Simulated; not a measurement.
Species: At+. Configuration: [Hg] 6p4. Method: Dirac Kohn-Sham, PBE, spin-unpolarised, spherical densities, point nucleus; open shells fill j = l - 1/2 first; computed with a radial shooting solver on a logarithmic mesh with Libxc functionals.

X-ray form factor f0, the Fourier transform of the density (f0(0) = 84):

sin(theta)/lambda (1/angstrom),f0 (electrons)
0.05,82.872
0.1,79.885
0.15,75.895
0.2,71.657
0.25,67.569
0.3,63.758
0.4,56.939
0.5,51.044
0.6,45.985
0.8,37.972
1,31.857
1.25,25.825
1.5,21.277
2,15.941

The run behind this took 0.23 s on one thread (processor not recorded).
